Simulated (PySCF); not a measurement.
Compound: (FGe)4CH26 adamantane, C6H12F4Ge4.
Bonds: Ge1–F2, Ge1–C3, Ge1–C9, Ge1–C13, C3–Ge4, Ge4–F5, Ge4–C6, Ge4–C14, C6–Ge7, Ge7–F8, Ge7–C9, Ge7–C10, C10–Ge11, Ge11–F12, Ge11–C13, Ge11–C14. Hydrogens: H15, H16 on C3; H17, H18 on C6; H19, H20 on C9; H21, H22 on C10; H23, H24 on C13; H25, H26 on C14.

Computed, not measured: PySCF 2.14.0, PBE0-D3(BJ)/def2-SVP geometry optimisation, gas phase.

Problem. List the bond lengths, angles and torsions at this level.

Solution. 
| bond | length (bohr) |
| --- | --- |
| Ge1–F2 and 3 like bonds | 3.307 |
| Ge1–C3 and 11 like bonds | 3.682 |
| C3–H15 and 11 like bonds | 2.081 |

Bonds in one row agree within 0.02 bohr and their mean is given. A selection of angles:
| angle | degrees |
| --- | --- |
| F2–Ge1–C3 | 109.1 |
| C3–Ge1–C9 | 110.0 |
| Ge1–C3–Ge4 | 108.7 |

Torsions: F2–Ge1–C3–Ge4 180° (antiperiplanar); F2–Ge1–C9–Ge7 180° (antiperiplanar); F2–Ge1–C13–Ge11 180° (antiperiplanar); Ge1–C3–Ge4–F5 180° (antiperiplanar); C3–Ge4–C6–Ge7 -61° (synclinal); C3–Ge4–C14–Ge11 60° (synclinal); Ge4–C6–Ge7–F8 -179° (antiperiplanar); C6–Ge7–C9–Ge1 -61° (synclinal); C6–Ge7–C10–Ge11 60° (synclinal); Ge7–C10–Ge11–F12 180° (antiperiplanar); C10–Ge11–C13–Ge1 -60° (synclinal); C10–Ge11–C14–Ge4 61° (synclinal).

Ge1 (germanium bonded to 3 C and F) is tetrahedral (angles from 108.8° to 110.0°). All 4 F–Ge bonds measure 1.750 Å. All 12 C–Ge bonds measure 1.947 to 1.949 Å.

Point group: Td (tolerance 0.08 Å). Stationary, but not proved a minimum. The numbers are those of one conformer.

The run took 15 min wall, 32 min CPU on an Intel Xeon Platinum 8259CL at 2.50 GHz with 2 threads (shared host), and the process peaked at 4.1 GiB of memory. This is the geometry optimisation.
